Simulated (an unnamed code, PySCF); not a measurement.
Lewis adduct: BGeH5 (SMILES [BH2][GeH3]) (first 7 atoms) with H2O (SMILES O); geometry from B3LYP-D3(BJ)/def2-TZVP, rigid monomers moved along the line of their centres of mass till B1···O8 is 1.92 Å.
(charge 0, multiplicity 1):
```json
[
 {"atom": "B", "x (Å)": "1.2228", "y (Å)": "0.2876", "z (Å)": "0.8022"},
 {"atom": "Ge", "x (Å)": "-0.6192", "y (Å)": "-0.0185", "z (Å)": "-0.1290"},
 {"atom": "H", "x (Å)": "2.0332", "y (Å)": "-0.5662", "z (Å)": "0.5876"},
 {"atom": "H", "x (Å)": "1.6274", "y (Å)": "1.4131", "z (Å)": "0.7644"},
 {"atom": "H", "x (Å)": "-0.5644", "y (Å)": "0.0266", "z (Å)": "-1.6702"},
 {"atom": "H", "x (Å)": "-1.2459", "y (Å)": "-1.3967", "z (Å)": "0.2370"},
 {"atom": "H", "x (Å)": "-1.7065", "y (Å)": "1.0102", "z (Å)": "0.2943"},
 {"atom": "O", "x (Å)": "1.0552", "y (Å)": "0.0845", "z (Å)": "2.7067"},
 {"atom": "H", "x (Å)": "0.6842", "y (Å)": "-0.7918", "z (Å)": "2.8820"},
 {"atom": "H", "x (Å)": "0.4196", "y (Å)": "0.7395", "z (Å)": "3.0275"}
]
```

Interaction energies are E(AB) − E(A) − E(B) at the monomers' geometry in the complex; basis-set methods are counterpoise corrected. Rows marked so take none.

Frozen-core correlation. Filled d and f shells under p-block atoms count as core. CBS(a, b) extrapolates the correlation energy as X⁻³ and adds the Hartree–Fock energy of set b. Rows in STO-3G carry no dispersion term and start afresh at each structure; the Pople sets are all-electron and without relativity.

The values were computed with the unnamed code (Gaussian basis) for Hartree–Fock, density functionals and correlated methods; PySCF for STO-3G rows. Each number belongs to the level named beside it.

### Question
What is the computed interaction energy (HF/STO-3G (no counterpoise))?

### Answer
-39.6 kcal/mol

### Question
What interaction energy does MP2/CBS(aug-cc-pVDZ, aug-cc-pVTZ) + ΔCCSD(T)/aug-cc-pVDZ give?

### Answer
-21.7 kcal/mol

### Question
Predict the interaction energy from CCSD(T)/aug-cc-pVDZ.

### Answer
-19.6 kcal/mol

The unnamed code is a first-principles code.
